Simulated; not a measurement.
Cn: binding per atom (eV) at several levels, gas phase, relaxed structures. Clusters are the lowest isomers that short searches found in that spin, judged at the geometry's level. Binding counts from free atoms in the multiplicity of their measured ground term, without zero-point energy. Singlets are spin-restricted. A dash marks a value that wasn't run or was left out as unsound. The structures are stationary points that may keep the symmetry of their start. Correlated methods freeze inner cores and use unrestricted references for open shells. Remarks come from the PBE and PBE0 runs and from stability tests at other levels; not every state was tested.

| species | state | geometry | LDA (SPW92)/def2-TZVP | PBE-D4/def2-SVP | PBE-D4/def2-TZVP | r2SCAN-D4/def2-TZVPD | B3LYP-D4/6-31G | CCSD(T)/def2-TZVPP | remarks |
| --- | --- | --- | --- | --- | --- | --- | --- | --- | --- |
| C5 | singlet | PBE-D4/def2-SVP | 6.41 | 5.84 | 5.76 | 5.39 | – | 5.08 | – |
| C6 | singlet | PBE0-D4/def2-SVP | 6.70 | 6.00 | 5.89 | 5.51 | 4.99 | 5.17 | – |
| C10 | singlet | PBE-D4/def2-SVP | 7.36 | 6.67 | 6.56 | – | 5.87 | – | restricted SCF unstable in HF |

Question: Estimate the rows for C3 (singlet, r2SCAN-D4/def2-TZVP geometry).

Answer: 
```json
{"species": "C3", "state": "singlet", "geometry": "r2SCAN-D4/def2-TZVP", "LDA (SPW92)/def2-TZVP": "–", "PBE-D4/def2-SVP": "5.03", "PBE-D4/def2-TZVP": "4.98", "r2SCAN-D4/def2-TZVPD": "4.62", "B3LYP-D4/6-31G": "4.42", "CCSD(T)/def2-TZVPP": "4.46"}
```

Time and hardware: 45 timed runs behind this (inputs of 3 to 10 atoms) needed 0.15 to 62 s of wall time each (median 1.8 s), on 2 to 4 threads of Arm Neoverse V1 or Arm Neoverse V2. For example: PBE-D4/def2-SVP single point (4 runs, 3 to 10 atoms), 0.15 to 2 s each on 2 to 4 threads; PBE0-D4/def2-SVP relaxation (6 atoms), 24 s on 2 threads. This isn't a like-for-like benchmark. The hosts were shared with other jobs. The program was a development build.
